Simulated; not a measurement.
The gradient vanishes at this geometry of H10Si5, reached from a start meant as H10Si5, here in pieces H4Si2 + H4Si2 + H2Si.

```xyz
15

Si     2.0382    -0.0024     0.0000
Si     0.1938     4.0460     0.0000
Si    -1.5621     2.8395     0.0000
Si    -1.5599    -2.8382     0.0000
Si     0.1955    -4.0456     0.0000
H      3.1020     1.0902     0.0000
H      3.1050    -1.0921     0.0000
H      0.1156     5.5226     0.0000
H      1.5595     3.4816     0.0000
H     -1.5252     1.3632     0.0000
H     -2.9099     3.4483     0.0000
H     -2.9077    -3.4466     0.0000
H     -1.5226    -1.3619     0.0000
H      1.5616    -3.4824     0.0000
H      0.1161    -5.5221     0.0000
```
Charge 0, spin multiplicity 1.

Question: A frequency calculation with PBE0/def2-TZVP, restricted follows. What does it show?

Answer: Saddle of order 4, 148i, 146i, 77i, 50i cm⁻¹ (smaller imaginary values count as noise). Modes (cm⁻¹): 148i, 146i, 77i, 50i, 7i, 4i (the lowest ones). The lowest imaginary mode moves mainly H10, H8, H13, H9, H15. Stepping along it and relaxing lowers the energy by 641.7 kJ/mol: it rearranges (lost Si5–H14; formed Si1–Si5, Si1–H14, Si2–Si5, Si3–Si4), SMILES [SiH3][SiH]1[SiH2][SiH2][SiH2]1, and the point group is then Cs (minimum). Another start of this set ends 36.23 kJ/mol lower than the final point (the intended structure, SMILES [SiH2]1[SiH2][SiH2][SiH2][SiH2]1; C2).
